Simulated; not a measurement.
Basis sets compared for trans-FeF2(en)2 (C₄H₁₆F₂FeN₄). The state is a quintet with charge 0. Geometry r2SCAN-D4/def2-SVP. The program on 2 threads of AMD EPYC 7R13 on a shared host and a share (18 GiB) of an NVIDIA H100 80GB HBM3; times are rough, and most runs start from earlier orbitals.

Cartesian coordinates in Å:
```
C -2.178 -0.095 -2.138
C -2.906 0.320 -0.865
C 2.148 -0.214 2.151
C 2.933 -0.029 0.857
F 0.123 1.929 -0.097
F -0.125 -1.908 0.101
Fe 0.000 0.011 0.000
N -0.781 0.317 -2.084
N -2.214 -0.194 0.310
N 0.835 0.411 2.045
N 2.166 -0.522 -0.280
H -0.667 1.325 -1.922
H -0.277 0.055 -2.929
H -2.737 0.312 -3.006
H -2.200 -1.196 -2.222
H -2.909 1.423 -0.796
H -3.963 -0.007 -0.947
H -2.088 -1.213 0.287
H -2.691 0.063 1.172
H 0.882 1.406 1.795
H 0.298 0.310 2.904
H 2.764 0.169 2.990
H 1.991 -1.293 2.324
H 3.115 1.049 0.698
H 3.924 -0.514 0.980
H 1.882 -1.504 -0.174
H 2.675 -0.413 -1.155
```

Single mean-field runs in def2-TZVP are fitted with def2-universal-jkfit.

Binding counts from free atoms (C triplet, F doublet, Fe quintet, N quartet, H doublet) in the same basis, without a counterpoise term.

```json
{"level": "PBE-D4/def2-SVP", "functions": "251", "energy (Eh)": "-1843.1116", "HOMO (eV)": "-1.37", "LUMO (eV)": "-0.41", "binding per atom (eV)": "3.99", "wall time": "7 s"}
{"level": "PBE0-D4/def2-SVP", "functions": "251", "energy (Eh)": "-1843.1877", "HOMO (eV)": "-3.68", "LUMO (eV)": "1.09", "binding per atom (eV)": "3.90", "wall time": "8 s"}
```

(1) Estimate the rows for PBE-D4/def2-TZVP (with forces), PBE0-D4/def2-TZVP.

Answers

(1) 
```
                         level  functions  energy (Eh)  HOMO (eV)  LUMO (eV)  binding per atom (eV)  wall time
PBE-D4/def2-TZVP (with forces)        451   -1843.9670      -2.08      -1.08                   3.93      8.5 s
             PBE0-D4/def2-TZVP        451   -1844.0248      -4.18       0.66                   3.85      7.5 s
```
